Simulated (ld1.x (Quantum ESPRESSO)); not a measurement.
The numbers below are computed, except where a source is named.
**Hardness and transferability of assorted potentials**

Generated with ld1.x 7.5 (TM, RRKJ, ultrasoft, PAW), atompaw 4.2 or ONCVPSP 4.0.1. The cutoff is in Ry: for ld1.x and atompaw files where the sum of valence levels is converged to 10 mRy in a Bessel basis, for ONCV files where the hardest occupied wave has 1 mHa per electron of residual kinetic energy. The error is the largest all-electron minus pseudo excitation energy over each file’s own four to seven test configurations (ionisations up to +4, promotions, holes and added fractions of an electron), all of which were solved. The labels leave out finer settings (local radius, basis sizes, second energies), which also bear on the numbers. Spin-polarised tests are not counted. The rows are a selection from randomly drawn settings: files with unsolved tests, undetermined cutoffs or missed reference levels are left out.

| element | potential | cutoff (Ry) | largest error (meV) | bound ghosts |
| --- | --- | --- | --- | --- |
| N | RRKJ, PBE, scalar-relativistic, rc 0.75/1.65/1.65 (spd), local s, core correction no, reference 2s2 2p3 | 100 | +1816 | none |
| F | TM, PBE, non-relativistic, rc 0.50/1.60 (sp), local s, core correction no, reference 2s2 2p5 | 300 | +1371 | none |
| S | TM, PBEsol, scalar-relativistic, rc 1.40/1.25/1.40 (spd), local smoothed, core correction yes, reference 3s1 3p5 | 60 | +208 | none |
| V | TM, PBE, scalar-relativistic, rc 2.80/2.45/1.50 (spd), local s, core correction no, reference 3d3 4s2 4p0 | 90 | -194 | none |
| Tc | TM semilocal, BLYP, scalar-relativistic, rc 2.10/1.25/1.20 (spd), local d, core correction no, reference 4p6 4d5 5s0 5p0 | 100 | -161 | none |
| Os | TM, PBE, fully relativistic, rc 2.50/3.85/2.40 (spd), local s, core correction yes, reference 5d6 6s1.75 6p0.25 | 35 | -593 | none |
| At | TM semilocal, PBE, scalar-relativistic, rc 1.58/2.08/2.24 (spd), local s, core correction yes, reference 6s2 6p5 | 35 | -291 | none |

**Question.** Fill in the row for Cd: TM, PBE, scalar-relativistic, rc 1.65/1.45/1.25 (spd), local s, core correction no, reference 4p6 4d10 5s0.5 5p0.

**Answer.** cutoff 90 Ry, largest error -837 meV, bound ghosts: none.

Run times: 8 timed runs behind this took 0.91 to 5.2 s of wall time each (median 1.5 s), on one thread (processor not recorded).
